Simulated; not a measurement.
Reactions of AlH$_{9}$N$_{2}$Si$_{2}$ (`N[Si](N)([AlH2])[SiH3]`).

Gas-phase electronic energies from the program, PBE0-D4/def2-TZVP geometries. CCSD(T)/CBS is the MP2 limit (def2-TZVPP, def2-QZVPP) plus CCSD(T) − MP2 in def2-TZVPP, frozen cores. This one scheme is used for every species, atoms too. Functionals use def2-TZVPP. No spin–orbit coupling; open shells (•) take unrestricted orbitals. Spin–orbit coupling would lower the free atoms: a little for Al, Si. def2 core potentials past Kr. For In, Sc outer-core shells are correlated without core-valence functions, so the limit isn't a true one: a few kJ/mol of doubt a bond, and 10 to 20 or more in all where bonds break to atoms. Scalar relativity is left out up to krypton. One conformer a species, not always the lowest.

| reaction | CCSD(T)/CBS(def2) (eV) |
| --- | --- |
| `N[Si](N)([AlH2])[SiH3]` + `NC(O)=S` → `NC(=S)[O][AlH2]` + `N[SiH](N)[SiH3]` | ? |
| `N[Si](N)([AlH2])[SiH3]` + `[OH][Sc]([OH])[Cl]` → `N[Si](O)([AlH2])[SiH3]` + `[NH2][Sc]([OH])[Cl]` | 0.23 |
| `N[Si](N)([AlH2])[SiH3]` → Al• + 9 H• + 2 N• + 2 Si• | 44.47 |
| `N[Si](N)([AlH2])[SiH3]` + `OC[SiH](F)F` → `F[SiH](F)C[O][AlH2]` + `N[SiH](N)[SiH3]` | -1.61 |
| `N[Si](N)([AlH2])[SiH3]` → `[NH2][AlH][N]([SiH3])[SiH3]` | -2.26 |
| `N[Si](N)([AlH2])[SiH3]` + CH₄ → `C[Si](N)(N)[SiH3]` + `[AlH3]` | ? |
| `N[Si](N)([AlH2])[SiH3]` → `[AlH2][SiH3]` + `N[Si]N` | 0.99 |
| `N[Si](N)([AlH2])[SiH3]` + H₂ → `N[SiH](N)[SiH3]` + `[AlH3]` | -0.30 |
| `N[Si](N)([AlH2])[SiH3]` + `[Cl][InH2]` → `[AlH2][InH][Cl]` + `N[SiH](N)[SiH3]` | ? |
| `N[Si](N)([AlH2])[SiH3]` + HCl → `N[Si](N)([SiH3])Cl` + `[AlH3]` | -1.36 |

Question: Fill in the missing values. (Best estimate.)

Answer: The calculation gave: `N[Si](N)([AlH2])[SiH3]` + `NC(O)=S` → `NC(=S)[O][AlH2]` + `N[SiH](N)[SiH3]`: -1.28 eV; `N[Si](N)([AlH2])[SiH3]` + CH₄ → `C[Si](N)(N)[SiH3]` + `[AlH3]`: -0.09 eV; `N[Si](N)([AlH2])[SiH3]` + `[Cl][InH2]` → `[AlH2][InH][Cl]` + `N[SiH](N)[SiH3]`: -0.70 eV.

Largest T1 diagnostic: 0.018, for Al•.

Wall-clock times of runs on species here (2 to 15 atoms): PBE0-D4/def2-TZVPP single point (20 runs), 0.05 to 6.5 s each on 2 to 4 threads, plus one NVIDIA H100 GPU for one of the runs; CCSD(T)/def2-TZVPP single point (20 runs), 0.1 s to 19 min each on 2 to 4 threads, plus one NVIDIA H100 GPU for one of the runs. They ran on various AMD EPYC, Arm Neoverse and Intel Xeon processors (where recorded). Some hosts and some GPUs were shared, and the program was a development build.
